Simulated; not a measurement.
Reactions of AlB2H5O (`[BH2][AlH][BH]O`).

Calculated with an electronic-structure code (gas phase, PBE0-D4/def2-TZVP geometries, no zero-point term in ΔE). CBS: MP2 limit from def2 TZ/QZ plus the TZ coupled-cluster correction, frozen cores. This one scheme is used for every species. DFT in def2-TZVPP. For Ga, Ge, Se outer-core shells are correlated without core-valence functions, which leaves a few kJ/mol of doubt a bond. Scalar relativity is left out up to krypton. Each species was taken in one conformer, which may not be the lowest.

| reaction | CCSD(T)/CBS(def2) (kJ/mol) |
| --- | --- |
| `[BH2][AlH][BH]O` + `F[SiH2][SeH]` → `B[Se][SiH2]F` + `O[BH][AlH2]` | -114 |
| `[BH2][AlH][BH]O` + `CCC#CF` → `BCC#CF` + `[CH3][AlH][BH]O` | ? |
| `[BH2][AlH][BH]O` + `[CH3][GaH2]` → `B[CH2][GaH2]` + `O[BH][AlH2]` | -65 |
| `[BH2][AlH][BH]O` + `C[N]([SiH3])[AlH][F]` → `[BH2][AlH][N](C)[SiH3]` + `O[BH][AlH][F]` | 0 |
| `[BH2][AlH][BH]O` + `CB(C)F` → `[CH3][AlH][BH]O` + `BB(C)F` | ? |
| `[BH2][AlH][BH]O` + `CF` → `[BH2][AlH2]` + `OBCF` | -34 |
| `[BH2][AlH][BH]O` + `[NH2][ZnH]` → `[BH2][Zn][NH2]` + `O[BH][AlH2]` | -10 |
| `[BH2][AlH][BH]O` + GeH₄ → `O[BH][GeH3]` + `[BH2][AlH2]` | -25 |
| `[BH2][AlH][BH]O` + `C#CS` → `BSC#C` + `O[BH][AlH2]` | -89 |
| `[BH2][AlH][BH]O` + `BOC(C)C` → `B[O][AlH][BH2]` + `CC(C)BO` | ? |

(1) Fill in the missing values. (An estimate is asked.)

Largest T1 diagnostic: 0.016, for `[NH2][ZnH]`.

Results:

(1) Computed: `[BH2][AlH][BH]O` + `CCC#CF` → `BCC#CF` + `[CH3][AlH][BH]O`: -65.4 kJ/mol; `[BH2][AlH][BH]O` + `CB(C)F` → `[CH3][AlH][BH]O` + `BB(C)F`: +15.2 kJ/mol; `[BH2][AlH][BH]O` + `BOC(C)C` → `B[O][AlH][BH2]` + `CC(C)BO`: -233.9 kJ/mol.

Wall times of runs on species here (5 to 14 atoms): PBE0-D4/def2-TZVPP single point (26 runs), 0.55 to 4.2 s each; PBE0-D4/def2-TZVP relaxation (26 runs), 2.5 s to 4.4 min each; CCSD(T)/def2-TZVPP single point (24 runs), 1.5 s to 15 min each; PBE0-D4/def2-TZVP vibrational analysis (23 runs), 7.5 s to 3.2 min each. They ran on 2 to 4 threads of various AMD EPYC, Arm Neoverse and Intel Xeon processors (where recorded). Some hosts were shared, and the program was a development build.
